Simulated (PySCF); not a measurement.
**Core-level binding energies of `Fc1csc(Cl)p1`**

Species: C3HClFPS.
SMILES with atom numbers: `[F:1][c:2]1[cH:3][s:4][c:5]([Cl:6])[p:7]1`

Method used: PySCF 2.14.0, delta-SCF UKS SCAN, pcX-2 on the ionised atom, pcseg-1 elsewhere, spin-free X2C. These are vertical core ionisation energies against the vacuum level, from separate self-consistent calculations with and without the core hole.

Task: What binding energy does each computed site have?

Result: 
| atom(s) | bonded to | level | binding energy (eV) | 2p1/2 (eV) | above the level's lowest (eV) | count |
| --- | --- | --- | --- | --- | --- | --- |
| P7 | 2 C (aromatic in the SMILES) | P 2p3/2 | 136.57 | 137.45 | 0.00 | 1 |
| Cl6 | C | Cl 2p3/2 | 206.81 | 208.47 | 0.00 | 1 |
| C3 | S (aromatic in the SMILES), C (aromatic in the SMILES) and H | C 1s | 291.26 | – | 0.00 | 1 |
| C5 | Cl, S (aromatic in the SMILES) and P (aromatic in the SMILES) | C 1s | 292.42 | – | +1.16 | 1 |
| C2 | F, C (aromatic in the SMILES) and P (aromatic in the SMILES) | C 1s | 292.85 | – | +1.59 | 1 |
| F1 | C | F 1s | 693.18 | – | 0.00 | 1 |
| P7 | 2 C (aromatic in the SMILES) | P 1s | 2150.12 | – | 0.00 | 1 |
| S4 | 2 C (aromatic in the SMILES) | S 1s | 2478.73 | – | 0.00 | 1 |
| Cl6 | C | Cl 1s | 2829.44 | – | 0.00 | 1 |

The listed C 1s values span 1.59 eV, from C3 (bonded to S (aromatic in the SMILES), C (aromatic in the SMILES) and H) to C2 (bonded to F, C (aromatic in the SMILES) and P (aromatic in the SMILES)). Summing the Pauling electronegativity differences to the bonded atoms, each weighted by its formal bond order, gives -0.30 for the lowest site and +0.89 for the highest; no listed site has a larger sum than the highest.

Task: Which photon energy gives electrons from C 1s of C2 a kinetic energy of 20 eV, and what is their de Broglie wavelength?

Result: hν = 292.85 + 20 = 312.85 eV, recoil neglected; λ = 12.264 Å/√(E/eV) = 2.74 Å.

Task: Give the binding energy of C 1s of C2 in hartree and in kJ/mol.

Result: 292.85 eV = 10.7620 Eh = 28256 kJ/mol.

Not every level is listed. Spin–orbit coupling isn't in the SCF: each 2p doublet comes from a relaxed spin-free hole plus a matrix of the shell (mean-field spin–orbit coupling and the ground-state 2p splitting), with 2p3/2 averaged over its two sublevels. 2p1/2 minus 2p3/2 (ligand field included): Cl 1.66 eV, P 0.89 eV. Geometry: GFN2-xTB; no solvent, vibrations or thermal averaging.

Cost: the PySCF run behind this (8 atoms in its input) took 70 s of wall time on one thread (processor not recorded).
